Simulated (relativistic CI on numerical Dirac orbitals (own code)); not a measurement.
Electric-dipole transitions in No64+

Calculated at this level of theory: Dirac-Coulomb-Breit CI, orbitals from a KLI potential per configuration, model QED (radiative potential, 1s self-energy scaled to tabulated hydrogen-like ionisation energies), unscaled Slater integrals (own radial code, finite nucleus).

CI space (outside the closed core [Ar] 3d10): 4s2 4p6 4d2, 4s2 4p6 4d 4f, 4s2 4p5 4d3, 4s2 4p5 4d2 4f, 4s 4p6 4d3, 4s 4p6 4d2 4f, 4s2 4p6 4f 5s, 4s2 4p6 4d 5s, 4s2 4p6 4d 5p, 4s2 4p6 4d 5d, 4s2 4p5 4d2 5s, 4s2 4p6 4d 5f, 4s2 4p6 4d 5g, 4s2 4p6 5s 5p, 4s 4p6 4d2 5s, 4s2 4p6 4d 6s, 4s2 4p6 4d 6d, 4s2 4p6 4d 6g, 4s2 4p6 4f2, 4s2 4p5 4f3, 4s 4p6 4f3, 4p6 4d4, 4p5 4d5, 4p5 4d4 4f, 4s2 4p6 4f 5p, 4s2 4p5 4f2 5p, 4s 4p6 4f2 5p, 4s2 4p6 5s2, 4s2 4p5 4f 5s2, 4s 4p6 4f 5s2, 4s2 4p6 5p2, 4s2 4p5 4f 5p2, 4s 4p6 4f 5p2, 4p6 4d3 5s, 4p5 4d4 5s, 4p5 4d3 4f 5s, 4s 4p6 4d 5s2, 4s 4p5 4d 4f 5s2, 4p6 4d 4f 5s2. Double excitations out of closed p, d and f shells are left out; levels of such configurations are missing from the list, as are those of other unlisted configurations, and high levels can miss mixing partners. These lack a partner that the ground configuration has and come out too high: 4s2 4p5 4d2 5s, 4s 4p6 4d2 5s.

| λ vac (nm) | Lower | Upper | A (s⁻¹) | gf | Branching (%) |
| --- | --- | --- | --- | --- | --- |
| 1.4686 | 4s2 4p6 4d2 3F_2 [1] | 4s2 4p5 4d3 3D°_1 [288] | 2.46e+13 | 2.38e+00 | 70.1 |
| 1.4842 | 4s2 4p6 4d2 3F_3 [3] | 4s2 4p5 4d3 3F°_3 [389] | 7.84e+12 | 1.81e+00 | 46.3 |
| 1.4940 | 4s2 4p6 4d2 3F_3 [3] | 4s2 4p5 4d3 3D°_2 [383] | 1.45e+13 | 2.43e+00 | 84.4 |
| 1.4954 | 4s2 4p6 4d2 3P_2 [4] | 4s2 4p5 4d3 3F°_3 [389] | 7.40e+12 | 1.74e+00 | 43.7 |
| 1.5213 | 4s2 4p6 4d2 3F_2 [1] | 4s2 4p5 4d3 3F°_2 [219] | 1.49e+13 | 2.59e+00 | 99.9 |
| 2.7211 | 4s2 4p6 4d2 3F_2 [1] | 4s2 4p6 4d 4f 3G°_3 [42] | 6.93e+12 | 5.38e+00 | 99.9 |
| 2.7679 | 4s2 4p6 4d2 3F_3 [3] | 4s2 4p6 4d 4f 3F°_3 [82] | 3.24e+12 | 2.60e+00 | 53.0 |
| 2.7723 | 4s2 4p6 4d2 3F_3 [3] | 4s2 4p6 4d 4f 3G°_4 [80] | 2.80e+12 | 2.90e+00 | 53.0 |
| 2.7766 | 4s2 4p6 4d2 3P_0 [2] | 4s2 4p6 4d 4f 3D°_1 [44] | 5.24e+12 | 1.82e+00 | 86.2 |
| 2.8073 | 4s2 4p6 4d2 3P_2 [4] | 4s2 4p6 4d 4f 3F°_3 [82] | 2.78e+12 | 2.30e+00 | 45.5 |
| 2.8288 | 4s2 4p6 4d2 1G_4 [6] | 4s2 4p6 4d 4f 3G°_4 [80] | 2.47e+12 | 2.67e+00 | 46.7 |
| 2.8316 | 4s2 4p6 4d2 1G_4 [6] | 4s2 4p6 4d 4f 1H°_5 [79] | 4.12e+12 | 5.45e+00 | 99.4 |
| 2.8492 | 4s2 4p6 4d2 3F_2 [1] | 4s2 4p6 4d 4f 3F°_2 [37] | 4.19e+12 | 2.55e+00 | 99.9 |
| 2.8607 | 4s2 4p5 4d3 3H°_6 [22] | 4s2 4p5 4d2 4f 3I_7 [203] | 2.77e+12 | 5.10e+00 | 99.1 |
| 2.9808 | 4s2 4p6 4d2 3F_4 [7] | 4s2 4p5 4d3 3D°_3 [100] | 3.37e+12 | 3.14e+00 | 73.8 |
| 2.9920 | 4s2 4p6 4d2 3F_3 [3] | 4s2 4p5 4d3 3D°_2 [75] | 2.59e+12 | 1.74e+00 | 67.3 |
| 2.9941 | 4s2 4p6 4d2 1G_4 [6] | 4s2 4p5 4d3 1F°_3 [77] | 3.60e+12 | 3.39e+00 | 90.5 |
| 3.0237 | 4s2 4p6 4d2 3F_4 [7] | 4s2 4p5 4d3 3F°_4 [98] | 4.22e+12 | 5.21e+00 | 99.7 |
| 3.0942 | 4s2 4p6 4d2 1G_4 [6] | 4s2 4p5 4d3 3F°_4 [74] | 1.96e+12 | 2.53e+00 | 75.4 |
| 3.2090 | 4s2 4p6 4d2 3F_4 [7] | 4s2 4p5 4d3 3G°_5 [95] | 2.24e+12 | 3.80e+00 | 99.9 |

Terms are leading LS components. Brackets give the number of a level in order of energy, since labels repeat. The list gives strong lines, with weight on those to low levels, without lines whose two gauges differ by over a factor of 2.5, among the lowest 400 of 7480 levels, so that lines to higher ones, which can be the strongest, are missing. Levels whose partners in the same complex of configurations lie outside the list can be far off, and so can their lines. Rates are taken at the computed energies, electric ones in the length gauge.

At this charge energies of transitions that change n are usually good to better than 1 %, and those within a shell (Δn = 0) to a few per cent.

LS names give the leading component of a level, which can be under half, so a name can repeat, a term be missing and a line seem to break the LS rules.

Time and hardware: the run behind this took 25 s (wall time) on one thread of Arm Neoverse N1. The host was shared with other jobs, which can slow a run.
